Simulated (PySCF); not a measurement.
PySCF was given this input:
```python
from pyscf import gto, scf, dft

mol = gto.Mole()
mol.atom = '''
    C     1.52061639    0.69110205   -0.00537013
    C     0.01160357    0.83116525    0.00317706
    S    -0.76180616   -0.83788851    0.00077464
    H    -2.02039087   -0.40414507    0.00913826
    H    -0.33041049    1.34965505    0.89884698
    H    -0.33986788    1.35660473   -0.88474809
    H     1.98452811    1.67524859   -0.00399531
    H     1.85553895    0.14418625    0.87317856
    H     1.84618103    0.15106283   -0.89165625
'''
mol.basis = 'aug-cc-pvdz'
mol.verbose = 4
mol.build()

mf = dft.RKS(mol)
mf.xc = 'blyp'
mf = mf.density_fit(auxbasis='def2-universal-jkfit')
mf.kernel()
```

Q: What does this run give for the nuclear repulsion energy, total energy, HOMO-LUMO gap, HOMO energy, Mulliken (on the basis functions themselves) charges in atom order, dipole moment?

A: 
```yaml
nuclear_repulsion_energy: 107.4567 Eh
total_energy: -477.959917 Ha
HOMO-LUMO gap: 4.55 eV
HOMO energy: -5.39 eV
Mulliken (on the basis functions themselves) charges in atom order: C1 1.07, C2 0.81, S3 0.14, H4 -0.06, H5 -0.47, H6 -0.47, H7 -0.35, H8 -0.34, H9 -0.34
dipole_moment: 1.68 D
```

The Mulliken charges are an artefact of the diffuse functions in aug-cc-pVDZ: the strongly positive carbons and negative hydrogens don't show the molecule's real polarity.
